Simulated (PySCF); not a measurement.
Species: C₂H₆O₂Si.
Atom-mapped SMILES: `[CH3:1][SiH2:2][O:3][CH:4]=[O:5]` (hydrogens: H6, H7, H8 on C1; H9, H10 on Si2; H11 on C4)

Cartesian coordinates in Å at the PBE0-D3(BJ)/def2-SVP level; atoms count from 1:
```xyz
11
C2H6O2Si angstrom
C     -1.7945   -0.5356   -0.1460
Si    -0.2798    0.5440   -0.0863
O      1.0200   -0.5646    0.1704
C      2.2591   -0.0966    0.2550
O      2.5582    1.0619    0.1701
H     -2.6973    0.0825   -0.2721
H     -1.7421   -1.2423   -0.9877
H     -1.9011   -1.1121    0.7852
H     -0.3223    1.5007    1.0530
H     -0.0520    1.2563   -1.3730
H      2.9888   -0.9187    0.4143
```

Jobs on this species (11 atoms, 48 electrons) with PySCF (density fitting). Hardware of each: an Intel Xeon Platinum 8259CL at 2.50 GHz with one thread (shared host). Times come from a shared host and carry two figures at best. Peak memory is the resident size of the whole Python process, interpreter and libraries included.

```tsv
level and settings	work	basis functions	SCF cycles	wall time	peak memory
delta-SCF UKS SCAN, pcX-2 on the ionised atom, pcseg-1 elsewhere, non-relativistic	ΔSCF core ionisation, 6 holes	146	?	?	?
delta-SCF UKS HF, pcX-2 on the ionised atom, pcseg-1 elsewhere, spin-free X2C	ΔSCF core ionisation, 6 holes	146	?	?	?
delta-SCF UKS SCAN, pcX-2 on the ionised atom, pcseg-1 elsewhere, spin-free X2C	ΔSCF core ionisation, 6 holes	146	96	36 s	0.46 GiB
delta-SCF UKS B3LYP, pcX-2 on the ionised atom, pcseg-1 elsewhere, spin-free X2C	ΔSCF core ionisation, 6 holes	146	90	46 s	0.55 GiB
delta-SCF UKS SCAN, def2-TZVP on the ionised atom, pcseg-1 elsewhere, spin-free X2C	ΔSCF core ionisation, 6 holes	123	94	33 s	0.52 GiB
delta-SCF UKS PBE0, pcX-2 on the ionised atom, pcseg-1 elsewhere, spin-free X2C	ΔSCF core ionisation, 6 holes	146	88	42 s	0.52 GiB
delta-SCF UKS PBE, pcX-2 on the ionised atom, pcseg-1 elsewhere, spin-free X2C	ΔSCF core ionisation, 6 holes	146	97	28 s	0.52 GiB
delta-SCF UKS SCAN, pcX-1 on the ionised atom, pcseg-1 elsewhere, spin-free X2C	ΔSCF core ionisation, 6 holes	126	95	32 s	0.52 GiB
PBE0-D3(BJ)/def2-SVP, grid level 1	geometry optimisation from a GFN2-xTB start shaken at random	104	50	34 s	0.43 GiB
```

Question: Fill in the missing figures.

Answer: 
- delta-SCF UKS SCAN, pcX-2 on the ionised atom, pcseg-1 elsewhere, non-relativistic; ΔSCF core ionisation, 6 holes: 38 s, 0.52 GiB, 94 SCF cycles
- delta-SCF UKS HF, pcX-2 on the ionised atom, pcseg-1 elsewhere, spin-free X2C; ΔSCF core ionisation, 6 holes: 27 s, 0.52 GiB, 97 SCF cycles

Question: What do all jobs in the table cost together?

Answer: About 5.3 min; the longest takes about 15 % of that, and about 1.7 times as long as the shortest.
